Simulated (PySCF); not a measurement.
Intended: ClO2W, doublet, geometry from GFN2-xTB (such geometries of metal compounds can be far from the true shape) (the multiplicity is a formal guess) (core potentials on W), CAMB3LYP/def2-SV(P) (PySCF).

The PySCF input:
```python
from pyscf import gto, scf, dft

mol = gto.M(
    atom='''
W     0.10569345   -0.14536463
O     1.67571442   -0.57054583   -0.30281806
O    -0.63881661   -0.85554319    1.44402192
Cl   -0.94802926    1.30386438   -1.04339564
''',
    basis='def2-sv(p)',
    ecp={'W': 'def2-sv(p)'},
    charge=0,
    spin=1,
    verbose=3,
)

mf = dft.UKS(mol)
mf.xc = 'camb3lyp'
mf.kernel()
```

The log (banner, timings and long lists left out):

```
Traceback (most recent call last):
  File "input.py", line 3, in <module>
  File "site-packages/pyscf/gto/mole.py", line 119, in M
  File "site-packages/pyscf/gto/mole.py", line 2558, in build
  File "site-packages/pyscf/gto/mole.py", line 392, in format_atom
  File "site-packages/pyscf/gto/mole.py", line 4028, in from_zmatrix
ValueError: Zmatrix format error at L1 O     1.67571442   -0.57054583   -0.30281806
```

Problem. Find the mistake and give the fix.

Solution. The z coordinate of atom 1 was lost. The run stops with an error: `ValueError: Zmatrix format error at L1 O     1.67571442   -0.57054583   -0.30281806`. Mend: give three coordinates.
```diff
     atom='''
-W     0.10569345   -0.14536463
-O     1.67571442   -0.57054583   -0.30281806
-O    -0.63881661   -0.85554319    1.44402192
-Cl   -0.94802926    1.30386438   -1.04339564
+W     0.105693   -0.145365    0.116326
+O     1.675714   -0.570546   -0.302818
+O    -0.638817   -0.855543    1.444022
+Cl   -0.948029    1.303864   -1.043396
 ''',
```
The mended run converges to -677.44356 Eh.
